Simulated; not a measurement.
All-electron atom: Co4+ in [Ar] 3d4 4d1 (not the ground configuration). Calculated with a radial shooting solver on a logarithmic mesh with Libxc functionals: scalar-relativistic Kohn-Sham, PBE, spin-polarised, spherical densities, finite nucleus; open shells are filled with parallel spins first; Fermi nuclear charge, rms radius 3.7875 fm.

Normalised radial functions P(r) = r R(r), r in bohr:

```
   r/bohr * 2p down, o 3d down, + 4s up (the largest magnitude, 2.05, reaches the edge; | marks zero, & curves that meet)
 0.007075                             &+
 0.009287                             o&
  0.01209                             o*+
  0.01587                             o &
  0.02067                             o +*
  0.02713                             o + *
  0.03533                             o +   *
  0.04637                             o +      *
  0.06038                             o+           *
  0.07925                             +o                *
   0.1032                           + |o                    *
   0.1355                          +  | o                       *
   0.1764                         +   |   o                      *
   0.2315                          +  |     o                  *
   0.3015                             +        o         *
   0.3957                             |  +        &
   0.5152                             |     &       o
   0.6763                             | *  +        o
   0.8806                             *+           o
    1.156                       +     *         o
    1.505                   +         *     o
    1.976                  +          *  o
    2.572                      +      *o
    3.377                          +  &
    4.397                            +&
    5.771                             &
    7.515                             &
```

2p down: eigenvalue -846.82 eV, 0 radial nodes, <r> = 0.225 bohr, 90 % of the charge inside 0.368 bohr. 3d down (empty): eigenvalue -74.270 eV, 0 radial nodes, <r> = 0.846 bohr, 90 % of the charge inside 1.39 bohr. 4s up (empty): eigenvalue -51.180 eV, 3 radial nodes at r = 0.0728, 0.302, 0.901 bohr, <r> = 1.94 bohr, 90 % of the charge inside 2.79 bohr.

The calculation behind this took 0.15 s of wall time on one thread (processor not recorded).
